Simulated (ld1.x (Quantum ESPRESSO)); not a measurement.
**PBE RRKJ dataset for Po, scalar-relativistic all-electron reference.**

```
Element                 : polonium (Po)
Generator               : ld1.x (Quantum ESPRESSO) 7.5
Type                    : norm-conserving RRKJ (Kleinman–Bylander form)
Functional              : PBE
Relativity              : scalar-relativistic
Frozen core             : [Xe] 4f14
Valence charge          : 16
Reference configuration : 5d10 6s2 6p2 (charge +2)
Partial waves           : 6p (bound): rc 1.80 bohr; 5d (bound): rc 1.55 bohr; 6s (bound): rc 1.60 bohr
Local potential         : the s channel
Core correction         : a·sin(br)/r model core inside 1.10 bohr
rho0                    : 0.005
```

Poles of the logarithmic derivatives, all-electron (AE) and pseudo (PS). s: poles at 1.8 (AE) and 1.1 (PS) Ry. p: poles at 5.0 (AE) and 3.6 (PS) Ry. d: poles at -3.2 (AE) and -3.1 (PS) Ry. Test radius 1.94 bohr.

* Cutoffs needed: 60 Ry and 100 Ry (the cutoffs (Ry, on a coarse ladder) from which the occupation-weighted sum of valence levels, in a spherical-Bessel basis at the reference potential, stays within 10 and 1 mRy of its value at 400 Ry)
* Ghost test: no extra level below or beside the all-electron valence levels (p, d, s, f tested) (spherical-Bessel basis up to 400 Ry, 20 bohr box)
* Largest excitation error: -250 meV (all-electron minus pseudo) for 5d9 6s2 6p4, out of 7 test configurations

The calculation behind this took 3.3 s of wall time on one thread (processor not recorded).
